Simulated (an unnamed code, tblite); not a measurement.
Series CuX(IH): gap (eV) at several levels, gas phase, relaxed structures; the unnamed code, xTB through tblite. Names give formal oxidation states. The structures are stationary points that may keep the symmetry of their start. Remarks come from the PBE and PBE0 runs and from stability tests at other levels; not every state was tested.

```csv
species,state,geometry,GFN1-xTB,GFN2-xTB,PBE-D4/def2-SVP,PBE0-D4/def2-SVP,PBE0-D4/def2-TZVP,remarks
Cu(IH)F (C3H4CuFN2),singlet,PBE0-D4/def2-SVP,2.35,1.95,3.19,5.52,5.67,–
Cu(IH)(OH) (C3H5CuN2O),singlet,r2SCAN-D4/def2-SVP,2.27,2.00,2.67,4.86,5.17,–
Cu(IH)(SH) (C3H5CuN2S),singlet,r2SCAN-D4/def2-SVP,2.17,1.55,2.56,4.48,4.60,–
Cu(IH)(NCS) (C4H4CuN3S),singlet,PBE-D4/def2-SVP,1.59,1.87,2.39,4.32,4.40,–
Cu(IH)(CF3) (C4H4CuF3N2),singlet,PBE-D4/def2-SVP,2.19,1.96,2.83,5.04,5.18,–
Cu(IH)(SeMe) (C4H7CuN2Se),singlet,PBE0-D4/def2-SVP,1.35,1.59,1.94,3.91,3.98,–
Cu(IH)Ph (C9H9CuN2),singlet,PBE-D4/def2-SVP,1.99,1.43,2.88,4.94,4.94,restricted SCF unstable in HF
```

Estimate the column for r2SCAN-D4/def2-TZVP.

Cu(IH)F (C3H4CuFN2) 3.67; Cu(IH)(OH) (C3H5CuN2O) 3.27; Cu(IH)(SH) (C3H5CuN2S) 3.02; Cu(IH)(NCS) (C4H4CuN3S) 2.85; Cu(IH)(CF3) (C4H4CuF3N2) 3.28; Cu(IH)(SeMe) (C4H7CuN2Se) 2.40; Cu(IH)Ph (C9H9CuN2) 3.16.

Over the 7 species that have every level, the mean is 1.99 at GFN1-xTB, 1.76 at GFN2-xTB, 2.64 at PBE-D4/def2-SVP, 3.09 at r2SCAN-D4/def2-TZVP, 4.72 at PBE0-D4/def2-SVP, 4.85 at PBE0-D4/def2-TZVP. Orbital gaps grow with the share of exact exchange and aren't one observable across functionals.

Time and hardware: 111 timed runs behind this (inputs of 11 to 21 atoms), on 1 to 4 threads of various AMD EPYC, Arm Neoverse and Intel Xeon processors. Among them: r2SCAN-D4/def2-SVP relaxation in the unnamed code (2 runs, 12 atoms), 12 to 73 s each on 4 threads. Each time covers all that its run computed. The hosts were shared with other jobs. The unnamed code was a development build.
